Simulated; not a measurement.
Coulomb parameter of the 5f shell of the protactinium ion Pa3+ in the model configuration [Rn] 5f0.5 6d1.5, as a second difference U = [E(n + 0.5) + E(n - 0.5) - 2 E(n)] / (0.5)^2 with all orbitals relaxed. "Bare": the charge of the atom changes with n. "Screened": the 6d shell takes up the change at fixed total charge, which measures U(5f,5f) + U(6d,6d) - 2 U(5f,6d). All-electron calculation, scalar-relativistic Kohn-Sham, PBE, spin-unpolarised, spherical densities, finite nucleus; Fermi nuclear charge, rms radius 5.6995 fm. Program: a radial shooting solver on a logarithmic mesh with Libxc functionals.

case	configuration	E - E(n) (eV)
start	[Rn] 5f0.5 6d1.5	0.000
bare +0.5	[Rn] 5f1 6d1.5	-13.060
bare -0.5	[Rn] 6d1.5	16.464
screened +0.5	[Rn] 5f1 6d1	-2.454
screened -0.5	[Rn] 6d2	3.003

U(bare) = 13.615 eV, U(screened by 6d) = 2.197 eV, against the Slater integral F0(5f,5f) = 17.802 eV with frozen orbitals.

Timing: 5 timed runs behind this took 0.13 to 0.14 s of wall time each (median 0.14 s), on one thread (processor not recorded).
